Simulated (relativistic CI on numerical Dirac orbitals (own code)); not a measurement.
Level scheme of Bh13+

Calculated at this level of theory: Dirac-Coulomb-Breit CI, orbitals from a KLI potential per configuration, QED by a radiative potential, unscaled Slater integrals (own radial code, finite nucleus).

Configurations in the expansion (outside the closed core [Xe] 4f14 5d10): 5f8 6s2 6p6, 5f10 6s2 6p4, 5f9 6s2 6p5, 5f10 6p6, 5f9 6s 6p6, 5f10 6s 6p5, 5f7 6s2 6p6 6d, 5f8 6s 6p6 7s, 5f6 6s2 6p6 7s2, 5f8 6p6 7s2. Levels of other configurations are missing.

```tsv
No.	Configuration	Term	J	E (cm⁻¹)	%	Next component (%)	Landé g	jj configuration (%)
41	5f10 6s2 6p4	5G	6	57161.1	23	15 5I	1.181	5f5/2^5 5f7/2^5 6p3/2^2 (78)
42	5f10 6s2 6p4	5G	5	60018.5	18	17 3G	1.226	5f5/2^5 5f7/2^5 6p3/2^2 (69)
43	5f10 6s2 6p4	7H	8	60390.3	26	25 5I	1.197	5f5/2^5 5f7/2^5 6p3/2^2 (81)
44	5f10 6s2 6p4	3G	5	61554.0	22	19 3H	1.134	5f5/2^5 5f7/2^5 6p3/2^2 (59)
45	5f10 6s2 6p4	5I	7	61585.1	21	17 5K	1.137	5f5/2^5 5f7/2^5 6p3/2^2 (88)
46	5f10 6s2 6p4	3D	2	62037.6	16	12 5D	1.112	5f5/2^5 5f7/2^5 6p3/2^2 (49)
47	5f10 6s2 6p4	3P	1	62053.9	28	27 5D	1.762	5f5/2^5 5f7/2^5 6p3/2^2 (94)
48	5f10 6s2 6p4	3K	8	62606.1	24	17 5I	1.119	5f5/2^5 5f7/2^5 6p3/2^2 (80)
49	5f10 6s2 6p4	5D	3	62771.3	18	15 3D	1.383	5f5/2^5 5f7/2^5 6p3/2^2 (54)
50	5f10 6s2 6p4	3F	4	62872.2	14	14 3H	1.144	5f5/2^5 5f7/2^5 6p3/2^2 (69)
51	5f10 6s2 6p4	3I	6	63357.9	15	14 3H	1.117	5f5/2^5 5f7/2^5 6p3/2^2 (77)
52	5f10 6s2 6p4	5G	6	63872.1	21	16 7G	1.194	5f5/2^5 5f7/2^5 6p3/2^2 (82)
53	5f10 6s2 6p4	5D	2	64068.6	23	23 3D	1.249	5f5/2^5 5f7/2^5 6p3/2^2 (57)
54	5f10 6s2 6p4	3G	3	64252.0	14	13 5F	1.132	5f5/2^5 5f7/2^5 6p3/2^2 (82)
55	5f10 6s2 6p4	5M	11	64308.8	59	29 3N	1.140	5f5/2^5 5f7/2^5 6p3/2^2 (99)
56	5f10 6s2 6p4	5H	7	64615.6	22	16 7G	1.189	5f5/2^5 5f7/2^5 6p3/2^2 (80)
57	5f10 6s2 6p4	3G	5	64881.9	21	20 5F	1.194	5f5/2^5 5f7/2^5 6p3/2^2 (59)
58	5f10 6s2 6p4	3P	2	65251.7	19	13 5D	1.315	5f5/2^5 5f7/2^5 6p3/2^2 (68)
59	5f10 6s2 6p4	3P	0	66188.9	44	34 5D		5f7/2^4 6p3/2^2 (62)
60	5f10 6s2 6p4	3F	4	66580.7	18	13 5H	1.111	5f5/2^5 5f7/2^5 6p3/2^2 (66)
61	5f10 6s2 6p4	3K	7	67264.2	17	16 3I	1.102	5f5/2^5 5f7/2^5 6p3/2^2 (88)
62	5f10 6s2 6p4	5F	3	67422.1	15	13 5P	1.208	5f5/2^5 5f7/2^5 6p3/2^2 (85)
63	5f10 6s2 6p4	3P	1	67894.1	24	22 3D	1.083	5f7/2^4 6p3/2^2 (59)
64	5f10 6s2 6p4	3M	10	68561.6	44	31 5L	1.124	5f5/2^5 5f7/2^5 6p3/2^2 (95)
65	5f10 6s2 6p4	3D	3	68621.3	15	14 5F	1.138	5f5/2^5 5f7/2^5 6p3/2^2 (77)
66	5f10 6s2 6p4	7H	4	69154.2	13	12 3F	1.142	5f5/2^5 5f7/2^5 6p3/2^2 (60)
67	5f10 6s2 6p4	3F	4	69403.0	22	13 3G	1.179	5f5/2^5 5f7/2^5 6p3/2^2 (84)
68	5f10 6s2 6p4	5G	5	69630.8	23	15 5H	1.151	5f5/2^5 5f7/2^5 6p3/2^2 (87)
69	5f10 6s2 6p4	3I	6	70383.4	17	15 5G	1.122	5f5/2^5 5f7/2^5 6p3/2^2 (81)
70	5f10 6s2 6p4	5F	2	70852.7	15	15 3D	1.043	5f5/2^5 5f7/2^5 6p3/2^2 (69)
71	5f10 6s2 6p4	5G	6	71289.9	19	15 3H	1.156	5f5/2^5 5f7/2^5 6p3/2^2 (75)
72	5f10 6s2 6p4	3F	3	71855.7	16	14 3G	1.182	5f5/2^5 5f7/2^5 6p3/2^2 (76)
73	5f10 6s2 6p4	3L	9	72091.6	32	28 5K	1.117	5f5/2^5 5f7/2^5 6p3/2^2 (92)
74	5f10 6s2 6p4	5F	5	72242.0	16	15 3H	1.157	5f5/2^5 5f7/2^5 6p3/2^2 (84)
75	5f10 6s2 6p4	5N	12	72378.1	65	32 3O	1.133	5f5/2^5 5f7/2^5 6p3/2^2 (94)
76	5f10 6s2 6p4	5P	1	73316.9	16	15 7D	1.559	5f5/2^5 5f7/2^5 6p3/2^2 (87)
77	5f10 6s2 6p4	5G	4	73597.2	13	12 3F	1.180	5f5/2^5 5f7/2^5 6p3/2^2 (64)
78	5f10 6s2 6p4	3K	8	74004.9	28	13 3L	1.099	5f5/2^5 5f7/2^5 6p3/2^2 (82)
79	5f10 6s2 6p4	3H	6	74487.1	27	21 5G	1.204	5f5/2^5 5f7/2^5 6p3/2^2 (60)
80	5f10 6s2 6p4	3D	3	74981.9	15	13 3F	1.045	5f5/2^5 5f7/2^5 6p3/2^2 (67)
81	5f10 6s2 6p4	3F	2	75044.2	25	14 5F	0.983	5f5/2^5 5f7/2^5 6p3/2^2 (74)
82	5f10 6s2 6p4	5I	7	75285.9	25	14 3I	1.127	5f5/2^5 5f7/2^5 6p3/2^2 (73)
83	5f10 6s2 6p4	5K	8	75480.0	21	20 3K	1.097	5f5/2^5 5f7/2^5 6p3/2^2 (82)
84	5f10 6s2 6p4	3L	9	76067.3	43	16 5L	1.104	5f5/2^5 5f7/2^5 6p3/2^2 (95)
85	5f10 6s2 6p4	3G	5	76089.3	24	18 5F	1.193	5f5/2^5 5f7/2^5 6p3/2^2 (64)
86	5f10 6s2 6p4	5D	4	76533.9	20	14 5F	1.201	5f5/2^5 5f7/2^5 6p3/2^2 (80)
87	5f10 6s2 6p4	5D	0	76919.2	47	39 3P		5f5/2^5 5f7/2^5 6p3/2^2 (86)
88	5f10 6s2 6p4	5D	1	77087.8	35	18 7F	1.163	5f5/2^5 5f7/2^5 6p3/2^2 (84)
89	5f10 6s2 6p4	3I	7	77258.9	19	19 3K	1.093	5f5/2^5 5f7/2^5 6p3/2^2 (80)
90	5f10 6s2 6p4	3F	4	77384.0	17	14 3G	1.116	5f5/2^5 5f7/2^5 6p3/2^2 (55)
91	5f10 6s2 6p4	5D	2	77543.8	21	15 5P	1.425	5f5/2^5 5f7/2^5 6p3/2^2 (82)
92	5f10 6s2 6p4	3F	3	77586.7	20	15 5F	1.196	5f5/2^5 5f7/2^5 6p3/2^2 (82)
93	5f10 6s2 6p4	5F	5	77711.8	22	13 5G	1.239	5f5/2^5 5f7/2^5 6p3/2^2 (88)
94	5f10 6s2 6p4	3H	6	78603.3	23	16 5G	1.135	5f5/2^5 5f7/2^5 6p3/2^2 (56)
95	5f10 6s2 6p4	3F	4	79190.2	27	14 5D	1.213	5f5/2^5 5f7/2^5 6p3/2^2 (59)
96	5f10 6s2 6p4	5F	1	80015.8	26	20 3D	0.827	5f5/2^5 5f7/2^5 6p3/2^2 (82)
97	5f10 6s2 6p4	5I	5	80260.9	18	17 3H	1.050	5f5/2^5 5f7/2^5 6p3/2^2 (72)
98	5f10 6s2 6p4	3K	8	80548.8	23	18 5I	1.099	5f5/2^5 5f7/2^5 6p3/2^2 (65)
99	5f10 6s2 6p4	5F	3	80638.7	15	14 5D	1.268	5f5/2^5 5f7/2^5 6p3/2^2 (62)
100	5f10 6s2 6p4	3H	6	81238.1	21	16 3I	1.090	5f5/2^5 5f7/2^5 6p3/2^2 (91)
101	5f10 6s2 6p4	3I	7	81618.1	28	28 3K	1.059	5f5/2^5 5f7/2^5 6p3/2^2 (90)
102	5f10 6s2 6p4	3M	10	81717.2	45	18 5L	1.094	5f5/2^5 5f7/2^5 6p3/2^2 (92)
103	5f10 6s2 6p4	5F	5	82016.2	19	15 5G	1.175	5f5/2^5 5f7/2^5 6p3/2^2 (75)
104	5f10 6s2 6p4	3L	9	82066.0	49	15 3M	1.088	5f5/2^5 5f7/2^5 6p3/2^2 (92)
105	5f10 6s2 6p4	3F	2	82360.5	17	12 5S	1.348	5f5/2^5 5f7/2^5 6p3/2^2 (73)
106	5f10 6s2 6p4	3N	11	82428.8	43	33 5M	1.117	5f5/2^5 5f7/2^5 6p3/2^2 (90)
107	5f10 6s2 6p4	3H	4	83135.7	18	14 3G	1.050	5f5/2^5 5f7/2^5 6p3/2^2 (69)
108	5f10 6s2 6p4	3F	2	84042.8	16	13 3P	1.301	5f5/2^5 5f7/2^5 6p3/2^2 (50)
109	5f10 6s2 6p4	3I	7	84500.5	27	17 5H	1.115	5f5/2^5 5f7/2^5 6p3/2^2 (80)
110	5f10 6s2 6p4	3G	5	84917.8	21	20 3H	1.084	5f5/2^5 5f7/2^5 6p3/2^2 (83)
```

Energies count from the lowest computed level. Filled j subshells are mostly left out of the jj labels.

The mean weight of the leading LS term, summed over parents, in these 70 levels is 24 %, and that of the leading jj configuration (from the same eigenvectors) 76 %, so jj coupling describes them better and the LS labels are nominal.

At this charge energies of transitions that change n are usually good to better than 1 %, and those within a shell (Δn = 0) to a few per cent. Terms inside the open d or f shell come out 10 to 20 % too wide with unscaled integrals. Levels and lines within the n = 5 or 6 shells can be off by up to 10 % or somewhat more, and those that change n by about 2 %, since core polarisation is missing. The computed lowest level isn't the tabulated ground level, which NIST ASD gives as 5f8 7F6.

LS names give the leading component of a level, which can be under half, so a name can repeat, a term be missing and a line seem to break the LS rules.

Cost: the run behind this needed 17 s (wall time) on one thread (processor not recorded).
